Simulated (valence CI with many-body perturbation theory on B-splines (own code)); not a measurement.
Sg XXVI: electric-dipole lines

Calculated by relativistic CI+MBPT: three valence electrons over a frozen Dirac-Fock core [Xe] 4f14 5d10, a basis of 7 s, 7 p, 7 d, 7 f, 4 g, 2 h functions for each j, with the one-electron correlation potential Σ1 (screened to all orders), the two-electron term Σ2, the three-electron term Σ3, Breit, model QED; selected single and double excitations, second order for the rest, scaled by the run's own slope (own B-spline code, finite nucleus).

No measured spectrum was set against this ion. As an estimate, terms of the open shell hold to a few per cent of their energy, and close levels can change places; configurations with another count of f electrons can be misplaced by thousands of cm⁻¹. Excitations out of the core, of the other parity, are not computed and may begin above about 138 eV (a cautious bound); beyond it only levels of the ground parity were kept, without lifetimes. The start configuration was taken from a lighter ion of the sequence.

Lines 1 to 50 of 526 in falling wavelength, among levels below 1115500 cm⁻¹, chosen from the strongest by gf and those to the six lowest levels. Wavelengths and rates use the calculated energies, so an error of 2000 cm⁻¹ moves a line at 330.6 Å by 0.66 % and its rate by three times that or more. Electric multipoles are in the length gauge, E1 and E2 with the static RPA response of the core. Weak lines are less certain than strong ones. Lines between different terms over intervals too small for the method are left out, as are lines whose strength nearly cancels. The highest levels of a list are the least certain.

Levels are named by their leading jj configuration (3d3/2^4 stands for four electrons in 3d with j = 3/2), which in mixed levels can hold well under half, so a name can repeat and another be missing. Letters in brackets count levels of one name in rising energy.

| λ vac (Å) | Upper | Lower | A (s⁻¹) | S (a.u.) with core polarisation | S without |
| --- | --- | --- | --- | --- | --- |
| 330.6 | (5f5/2 6s 6p1/2) J=5/2 [a] | (5f5/2 6s^2) J=5/2 | 5.03e+08 | 5.38e-02 | 8.01e-02 |
| 321.8 | (5f7/2 6p1/2 6p3/2) J=9/2 [a] | (5f7/2 6s 6p3/2) J=9/2 [b] | 1.50e+09 | 2.47e-01 | 3.70e-01 |
| 321.5 | (5f7/2 6p1/2 6p3/2) J=7/2 [b] | (5f7/2 6s 6p3/2) J=5/2 [b] | 7.60e+08 | 9.97e-02 | 1.53e-01 |
| 319.9 | (5f5/2 6p1/2 6p3/2) J=7/2 [a] | (5f5/2 6s 6p3/2) J=5/2 [b] | 1.71e+09 | 2.21e-01 | 3.36e-01 |
| 315.8 | (5f7/2 6p1/2 6p3/2) J=7/2 [a] | (5f7/2 6s 6p3/2) J=7/2 [b] | 5.69e+08 | 7.08e-02 | 1.07e-01 |
| 314.6 | (5f5/2 6p1/2 6p3/2) J=9/2 | (5f5/2 6s 6p3/2) J=7/2 [b] | 3.28e+09 | 5.05e-01 | 7.69e-01 |
| 314.4 | (5f7/2 6p1/2 6p3/2) J=9/2 [b] | (5f7/2 6s 6p3/2) J=9/2 [b] | 9.08e+08 | 1.39e-01 | 2.15e-01 |
| 314.2 | (5f7/2 6p1/2 6p3/2) J=5/2 [a] | (5f7/2 6s 6p3/2) J=7/2 [b] | 1.36e+09 | 1.25e-01 | 1.90e-01 |
| 310.4 | (5f5/2 5f7/2 6p1/2) J=9/2 [a] | (5f5/2 5f7/2 6s) J=7/2 [b] | 1.56e+09 | 2.30e-01 | 3.38e-01 |
| 310.1 | (5f7/2 6p1/2 6p3/2) J=11/2 | (5f7/2 6s 6p3/2) J=9/2 [b] | 3.96e+09 | 7.00e-01 | 1.07e+00 |
| 309.9 | (5f5/2 6p1/2 6p3/2) J=3/2 [a] | (5f5/2 6s 6p3/2) J=5/2 [b] | 1.81e+09 | 1.06e-01 | 1.59e-01 |
| 309.8 | (5f5/2 6p1/2 6p3/2) J=3/2 [b] | (5f5/2 6s 6p3/2) J=3/2 [b] | 2.72e+09 | 1.60e-01 | 2.44e-01 |
| 309.1 | (5f5/2 6p1/2 6p3/2) J=7/2 [b] | (5f5/2 6s 6p3/2) J=7/2 [b] | 2.29e+09 | 2.68e-01 | 4.05e-01 |
| 308.6 | (5f5/2 6s 6p1/2) J=7/2 | (5f5/2 6s^2) J=5/2 | 5.60e+09 | 6.50e-01 | 9.65e-01 |
| 308.4 | (5f7/2 6p1/2 6p3/2) J=7/2 [b] | (5f7/2 6s 6p3/2) J=7/2 [b] | 2.02e+09 | 2.34e-01 | 3.60e-01 |
| 307.9 | (5f5/2^2 6p1/2) J=9/2 | (5f5/2^2 6s) J=9/2 | 4.79e+09 | 6.91e-01 | 1.02e+00 |
| 306.9 | (5f5/2 5f7/2 6p1/2) J=11/2 [a] | (5f5/2 5f7/2 6s) J=9/2 [b] | 2.49e+09 | 4.27e-01 | 6.27e-01 |
| 306.8 | (5f7/2 6p1/2 6p3/2) J=9/2 [b] | (5f7/2 6s 6p3/2) J=7/2 [b] | 3.10e+09 | 4.41e-01 | 6.71e-01 |
| 305.6 | (5f7/2 6p1/2 6p3/2) J=3/2 | (5f7/2 6s 6p3/2) J=5/2 [b] | 4.68e+09 | 2.64e-01 | 4.02e-01 |
| 304.9 | (6s 6p1/2 6p3/2) J=5/2 | (6s^2 6p3/2) J=3/2 | 4.56e+09 | 3.83e-01 | 5.86e-01 |
| 304.7 | (5f7/2 6p1/2 6p3/2) J=5/2 [b] | (5f7/2 6s 6p3/2) J=5/2 [b] | 3.53e+09 | 2.95e-01 | 4.49e-01 |
| 304.4 | (5f7/2 6s 6p1/2) J=9/2 | (5f7/2 6s^2) J=7/2 | 5.75e+09 | 8.00e-01 | 1.19e+00 |
| 304.4 | (5f5/2 6p1/2 6p3/2) J=5/2 [b] | (5f5/2 6s 6p3/2) J=5/2 [b] | 2.84e+09 | 2.37e-01 | 3.61e-01 |
| 304.3 | (5f5/2 5f7/2 6p1/2) J=7/2 [a] | (5f5/2 5f7/2 6s) J=5/2 [a] | 3.03e+09 | 3.37e-01 | 4.96e-01 |
| 303.4 | (5f5/2 5f7/2 6p1/2) J=5/2 [a] | (5f5/2 5f7/2 6s) J=7/2 [b] | 2.63e+09 | 2.17e-01 | 3.21e-01 |
| 303.4 | (5f5/2^2 6p1/2) J=7/2 | (5f5/2^2 6s) J=5/2 | 1.24e+07 | 1.37e-03 | 2.08e-03 |
| 303.2 | (5f5/2 6p1/2 6p3/2) J=1/2 | (5f5/2 6s 6p3/2) J=3/2 [b] | 4.47e+09 | 1.23e-01 | 1.88e-01 |
| 303.2 | (5f5/2 6s 6p1/2) J=3/2 | (5f5/2 6s^2) J=5/2 | 5.61e+09 | 3.09e-01 | 4.60e-01 |
| 303.0 | (5f5/2 5f7/2 6p1/2) J=7/2 [a] | (5f5/2 5f7/2 6s) J=9/2 [b] | 2.69e+09 | 2.96e-01 | 4.37e-01 |
| 303.0 | (5f5/2^2 6p1/2) J=5/2 | (5f5/2^2 6s) J=5/2 | 5.37e+09 | 4.43e-01 | 6.52e-01 |
| 302.8 | (5f5/2 5f7/2 6p1/2) J=1/2 | (5f5/2 5f7/2 6s) J=3/2 [b] | 6.84e+09 | 1.88e-01 | 2.77e-01 |
| 302.6 | (5f5/2 5f7/2 6p1/2) J=13/2 | (5f5/2 5f7/2 6s) J=11/2 [b] | 6.63e+09 | 1.27e+00 | 1.86e+00 |
| 302.6 | (5f7/2^2 6p1/2) J=7/2 | (5f7/2^2 6s) J=7/2 | 3.00e+09 | 3.28e-01 | 4.84e-01 |
| 301.8 | (5f5/2 6s 6p1/2) J=5/2 [b] | (5f5/2 6s^2) J=5/2 | 6.19e+09 | 5.04e-01 | 7.51e-01 |
| 301.6 | (5f7/2^2 6p1/2) J=11/2 | (5f7/2^2 6s) J=11/2 | 3.91e+09 | 6.35e-01 | 9.37e-01 |
| 301.2 | (5f7/2^2 6p1/2) J=3/2 | (5f7/2^2 6s) J=3/2 | 1.98e+09 | 1.07e-01 | 1.57e-01 |
| 301.1 | (5f5/2 5f7/2 6p1/2) J=5/2 [b] | (5f5/2 5f7/2 6s) J=3/2 [b] | 2.07e+09 | 1.67e-01 | 2.46e-01 |
| 300.8 | (5f5/2 5f7/2 6p1/2) J=5/2 [a] | (5f5/2 5f7/2 6s) J=5/2 [a] | 3.08e+09 | 2.49e-01 | 3.66e-01 |
| 300.3 | (5f7/2 6s 6p1/2) J=5/2 | (5f7/2 6s^2) J=7/2 | 5.97e+09 | 4.79e-01 | 7.13e-01 |
| 300.2 | (5f5/2^2 6p1/2) J=9/2 | (5f5/2^2 6s) J=7/2 | 7.45e+09 | 9.94e-01 | 1.46e+00 |
| 299.9 | (5f5/2 5f7/2 6p1/2) J=3/2 [a] | (5f5/2 5f7/2 6s) J=5/2 [b] | 8.06e+09 | 4.29e-01 | 6.34e-01 |
| 299.8 | (5f5/2 5f7/2 6p1/2) J=3/2 [a] | (5f5/2 5f7/2 6s) J=3/2 [a] | 2.95e+09 | 1.57e-01 | 2.31e-01 |
| 299.5 | (5f5/2 5f7/2 6p1/2) J=9/2 [a] | (5f5/2 5f7/2 6s) J=7/2 [a] | 5.92e+08 | 7.85e-02 | 1.15e-01 |
| 298.9 | (5f7/2 6s 6p1/2) J=7/2 [b] | (5f7/2 6s^2) J=7/2 | 6.70e+09 | 7.07e-01 | 1.05e+00 |
| 298.6 | (5f5/2 5f7/2 6p1/2) J=3/2 [b] | (5f5/2 5f7/2 6s) J=1/2 | 4.12e+09 | 2.17e-01 | 3.19e-01 |
| 298.5 | (5f7/2^2 6p1/2) J=5/2 | (5f7/2^2 6s) J=3/2 | 6.77e+09 | 5.33e-01 | 7.85e-01 |
| 298.4 | (5f5/2 5f7/2 6p1/2) J=11/2 [a] | (5f5/2 5f7/2 6s) J=9/2 [a] | 4.11e+09 | 6.46e-01 | 9.50e-01 |
| 298.3 | (5f5/2 5f7/2 6p1/2) J=9/2 [b] | (5f5/2 5f7/2 6s) J=7/2 [b] | 3.33e+09 | 4.36e-01 | 6.40e-01 |
| 298.2 | (5f5/2 5f7/2 6p1/2) J=11/2 [b] | (5f5/2 5f7/2 6s) J=11/2 [b] | 4.07e+09 | 6.40e-01 | 9.45e-01 |
| 297.9 | (5f5/2 5f7/2 6p1/2) J=9/2 [a] | (5f5/2 5f7/2 6s) J=9/2 [a] | 4.41e+09 | 5.75e-01 | 8.49e-01 |

Time and hardware: the calculation behind this took 5.2 min of wall time on one thread of Intel Xeon at 2.3 GHz. The host was shared with other jobs, which can slow a run.
